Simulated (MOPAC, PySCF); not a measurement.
C2H4O2S, SMILES `C[S@](C=O)=O`, neutral singlet in the gas phase.

Cartesian coordinates (Å):
SMILES: C[S@@](=O)C=O
```xyz
9

C      1.0690    -0.2302    -0.5535
S      0.2768     0.5119     0.9108
O      0.1093     1.9755     0.6927
C     -1.3890    -0.2494     0.5284
O     -1.5924    -1.4189     0.4055
H      0.9235    -1.3100    -0.5021
H      0.6188     0.1927    -1.4516
H      2.1274     0.0208    -0.5008
H     -2.1578     0.5505     0.4800
```
Charge 0, multiplicity 1.

All levels are single points at this geometry (TPSSh-D3(BJ)/def2-TZVP); Pople sets use spherical d functions. Orbital energies aren't observables, and empty levels follow the basis.

| level | HOMO (eV) | LUMO (eV) | gap (eV) | dipole (D) | vertical IE, Delta-SCF (eV) |
|---|---|---|---|---|---|
| TPSSh-D3(BJ)/def2-TZVP in PySCF | -6.33 | -2.56 | 3.76 | 1.95 | – |
| B3LYP/6-311+G** in PySCF | -6.96 | -2.50 | 4.46 | 2.20 | – |
| B3LYP/LANL2DZ in PySCF | -6.53 | -2.48 | 4.05 | 2.60 | – |
| M06-2X/6-31G* in PySCF | -8.12 | -0.63 | 7.49 | 2.01 | – |
| SVWN5/6-31G* in PySCF | -5.43 | -2.99 | 2.44 | 1.90 | 8.92 |
| PM6 in MOPAC | -8.86 | -0.55 | 8.31 | 2.19 | – |
